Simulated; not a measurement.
A set of 12 reactions (substitution), with CCSD(T)/CBS values in kJ/mol:

```json
{"reaction": "`CN(C)[CH2][AlH2]` + `OCS` → `[AlH2][CH2]OCS` + `CNC`", "ΔE": "13.3"}
{"reaction": "`C=N[CH2][GeH3]` + `[SiH3]S` → `C=NCS[SiH3]` + GeH₄", "ΔE": "28.5"}
{"reaction": "`B/C=C(\\C)O` + `[O]=[V]([OH])([OH])[OH]` → `C[O][V](=[O])([OH])[OH]` + `B/C=C/O`", "ΔE": "60.5"}
{"reaction": "`CCNN` + `[CH3][SbH][SH]` → `C[S][SbH][CH3]` + `CNN`", "ΔE": "18.6"}
{"reaction": "`C[SiH2]CCCl` + HCl → `ClCCCl` + `C[SiH3]`", "ΔE": "55.3"}
{"reaction": "`C/C=C(\\F)CF` + H–F → `F/C=C(\\F)CF` + CH₄", "ΔE": "69.2"}
{"reaction": "`[F][GaH][CH2]S` + H–F → `F[CH2][GaH][F]` + H₂S", "ΔE": "67.9"}
{"reaction": "`[AlH2][SiH2][CH2][SnH3]` + `[SiH3]S` → `[AlH2][SiH2]CS[SiH3]` + `[SnH4]`", "ΔE": "31.7"}
{"reaction": "`C[N](C)[SnH2][OH]` + `C[NH][GeH]([OH])[Cl]` → `C[NH][GeH]([Cl])[O]C` + `C[NH][SnH2][OH]`", "ΔE": "28.7"}
{"reaction": "`CCOCCCl` + `[SiH3][TeH]` → `[SiH3][Te]CCl` + `CCOC`", "ΔE": "17.7"}
{"reaction": "`CN(C)CCCN` + `BN` → `BNCCN` + `CN(C)C`", "ΔE": "23.4"}
{"reaction": "`[BH2][AlH][CH2][SiH3]` + `[AsH3]` → `[SiH3]C[AsH2]` + `[BH2][AlH2]`", "ΔE": "41.4"}
```

Program: an electronic-structure code. Geometries: PBE0-D4/def2-TZVP. ΔE: electronic, gas phase. CCSD(T)/CBS is the MP2 limit (def2-TZVPP, def2-QZVPP) plus CCSD(T) − MP2 in def2-TZVPP, frozen cores. This one scheme is used for every species. Double bonds are as drawn, so ΔE can hold a change between cis and trans. DFT in def2-TZVPP. B3LYP here is the variant with VWN-RPA as its local correlation; programs differ in this. def2 core potentials past Kr. For As, Ga, Ge, Sb, Sn, Te, V outer-core shells are correlated without core-valence functions, which leaves a few kJ/mol of doubt a bond. Scalar relativity is left out up to krypton. One conformer a species, not always the lowest. Close contacts that the SMILES don't draw, and that count in the energies: S···Ga 2.77 Å in `[F][GaH][CH2]S`; H···Al 1.96 Å in `[AlH2][SiH2][CH2][SnH3]`.

Task: Give the mean, mean absolute and largest difference (level minus CCSD(T)/CBS, kJ/mol) for: r2SCAN-D4, B3LYP-D4, ωB97X-V, r2SCAN, PBE0, B3LYP, HF/def2-TZVPP, MP2/def2-TZVPP, SCS-MP2/def2-TZVPP, CCSD/def2-TZVPP, HF/def2-QZVPP, MP2/def2-QZVPP, HF/CBS(def2), MP2/CBS(def2). (An estimate is asked.)

Result: the program gave:
```csv
level,mean,mean absolute,largest
r2SCAN-D4,-3.6,5.3,-17.0
B3LYP-D4,-7.1,7.1,-19.0
ωB97X-V,-5.1,6.8,-19.7
r2SCAN,-4.1,5.7,-18.0
PBE0,-4.0,5.5,-12.9
B3LYP,-8.7,9.9,-28.5
HF/def2-TZVPP,-9.3,13.1,-35.8
MP2/def2-TZVPP,1.1,3.0,8.0
SCS-MP2/def2-TZVPP,-2.7,2.8,-7.4
CCSD/def2-TZVPP,-1.2,3.9,-10.7
HF/def2-QZVPP,-9.4,12.8,-36.3
MP2/def2-QZVPP,1.7,3.6,11.1
HF/CBS(def2),-9.4,12.8,-36.4
MP2/CBS(def2),2.1,4.2,13.7
```

The largest T1 diagnostic in the set is 0.032, for `[O]=[V]([OH])([OH])[OH]` (customary mark 0.02).

CCSD(T)/CBS is a level of theory with its own doubt, and the functionals carry their triple-zeta basis error, so these figures describe this set and don't rank the functionals.

Wall times of runs on species here (2 to 21 atoms): PBE0-D4/def2-TZVPP single point (46 runs), 0.15 to 14 s each on 2 to 4 threads, plus one NVIDIA H100 GPU for 5 of the runs; r2SCAN-D4/def2-TZVPP single point (46 runs), 0.45 to 14 s each on 2 to 4 threads, plus one NVIDIA H100 GPU for 5 of the runs; wB97X-V/def2-TZVPP single point (46 runs), 0.4 to 16 s each on 2 to 4 threads, plus one NVIDIA H100 GPU for 5 of the runs; PBE0-D4/def2-TZVP relaxation (46 runs), 0.6 to 69 s each on 2 to 4 threads, plus one NVIDIA H100 GPU for 6 of the runs; MP2/def2-QZVPP single point (33 runs), 3.3 to 48 s each on 2 to 4 threads, plus one NVIDIA H100 GPU for 5 of the runs; PBE0-D4/def2-TZVP vibrational analysis (31 runs), 1.2 s to 5.3 min each on 2 to 4 threads, plus one NVIDIA H100 GPU for 2 of the runs. They ran on various AMD EPYC, Arm Neoverse and Intel Xeon processors (where recorded). Some hosts and some GPUs were shared with other jobs. The program was a development build.
